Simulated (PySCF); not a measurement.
C2H9AlFN, neutral, multiplicity 1. Atoms are numbered in the order given.

```xyz
14

Al     1.0297     0.6817     0.2804
H      2.0997    -0.1357     1.1367
H      1.3456     1.1865    -1.1992
F      0.0191     1.7036     1.1866
C      0.1469    -1.8364    -0.9712
N     -0.3663    -0.7863    -0.0726
C     -1.6379    -0.1923    -0.5335
H     -0.5900    -2.6434    -1.1174
H      0.3832    -1.3862    -1.9458
H      1.0706    -2.2562    -0.5485
H     -0.5203    -1.1989     0.8517
H     -2.4227    -0.9570    -0.6555
H     -1.4634     0.3017    -1.5004
H     -1.9512     0.5701     0.1909
```

Geometry optimised at B3LYP-D3(BJ)/def2-SVP. The structure was generated by enumeration; whether it is a known compound was not checked.

Calculation: PBE/def2-TZVP in PySCF.

Atomic charges (e):

| atom | meta-Löwdin | Löwdin | IAO | Mulliken |
|---|---|---|---|---|
| Al1 | 0.60 | -0.16 | 0.79 | ? |
| H2 | -0.18 | -0.12 | -0.24 | ? |
| H3 | -0.18 | -0.12 | -0.24 | ? |
| F4 | -0.56 | -0.06 | -0.59 | -0.38 |
| C5 | -0.26 | -0.31 | -0.33 | -0.31 |
| N6 | -0.22 | 0.09 | -0.31 | ? |
| C7 | -0.26 | -0.30 | -0.33 | -0.31 |
| H8 | 0.12 | 0.12 | 0.15 | 0.13 |
| H9 | 0.14 | 0.13 | 0.17 | 0.15 |
| H10 | 0.14 | 0.13 | 0.17 | 0.16 |
| H11 | 0.25 | 0.21 | 0.28 | 0.23 |
| H12 | 0.12 | 0.11 | 0.14 | 0.13 |
| H13 | 0.14 | 0.13 | 0.17 | 0.15 |
| H14 | 0.15 | 0.14 | 0.18 | 0.18 |

Problem. Complete the blanks. (Estimate from the structure and the level; the computed values follow.)

Solution. 
- Al1, Mulliken: 0.31
- H2, Mulliken: -0.14
- H3, Mulliken: -0.15
- N6, Mulliken: -0.13
